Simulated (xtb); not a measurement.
xtb input:

```bash
xtb mol.xyz --gfn 2 --ohess tight --chrg 0 --uhf 1
```
mol.xyz:
```
8

F      2.65697854     0.30264078     0.16546267
C      1.44291405    -0.27137568     0.22835060
C      0.35505476     0.47181014    -0.10482596
C     -0.99019071     0.05312495    -0.08785462
F     -1.98507571     0.73544951    -0.43738817
F     -1.36687843    -1.17724274     0.26725044
H      1.44240017    -1.31526367     0.51237618
H      0.46165913     1.46580761    -0.45381406
```

Problem. Predict the final energy.

Solution. -21.55611 Eh (GFN2-xTB).
